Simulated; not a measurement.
Q: U IV, configuration [Rn] 5f3. Calculated with a radial shooting solver on a logarithmic mesh with Libxc functionals: scalar-relativistic Kohn-Sham, PBE, spin-polarised, spherical densities, finite nucleus; open shells are filled with parallel spins first (spin-orbit coupling, left out, can overturn this in heavy ions); Fermi nuclear charge, rms radius 5.8571 fm. Some entries of the table are withheld. Estimate them.

orbital  occ.  eigenvalue (hartree)  <1/r> (bohr^-1)  <r> (bohr)
1s down     1             -4260.802            122.5     0.01366
1s up       1             -4260.802            122.5     0.01366
2s up       1             -797.4520            28.89     0.05733
2s down     1             -797.4519            28.89     0.05733
2p up       3             -663.1867            24.15     0.05340
2p down     3             -663.1866            24.15     0.05340
3s up       1             -201.9845            10.65      0.1479
3s down     1             -201.9748            10.66      0.1479
3p up       3             -164.6857            9.319      0.1521
3p down     3             -164.6756            9.320      0.1521
3d up       5             -132.1959            8.647      0.1383
3d down     5             -132.1881            8.647      0.1383
4s up       1             -52.08907            4.649      0.3203
4s down     1             -52.08266            4.649      0.3203
4p up       3             -39.89580            4.093      0.3449
4p down     3             -39.89053            4.092      0.3449
4d up       5             -27.58298            3.697      0.3580
4d down     5             -27.57726            3.697      0.3580
4f up       7             -14.53348            3.353      0.3546
4f down     7             -14.52418            3.353      0.3546
5s up       1             -12.22631            2.093      0.6679
5s down     1             -12.19357            2.096      0.6669
5p up       3              -8.46446            1.805      0.7520
5p down     3              -8.41984            1.810      0.7506
5d up       5              -4.49340            1.495      0.8843
5d down     5              -4.43555            1.500      0.8822
6s up       1              -2.61374           0.8992       1.464
6s down     1              -2.54941           0.8945       1.470
6p up       3              -1.69470           0.7256         (1)
6p down     3              -1.64346           0.7181         (2)
5f up       3                   (3)              (4)       1.403
5f down     0                   (5)              (6)       1.425

A: 
(1) 6p up <r> (bohr): 1.776
(2) 6p down <r> (bohr): 1.792
(3) 5f up eigenvalue (hartree): -0.97190
(4) 5f up <1/r> (bohr^-1): 0.9413
(5) 5f down eigenvalue (hartree): -0.90963
(6) 5f down <1/r> (bohr^-1): 0.9322

The run behind this took 0.35 s on one thread (processor not recorded).
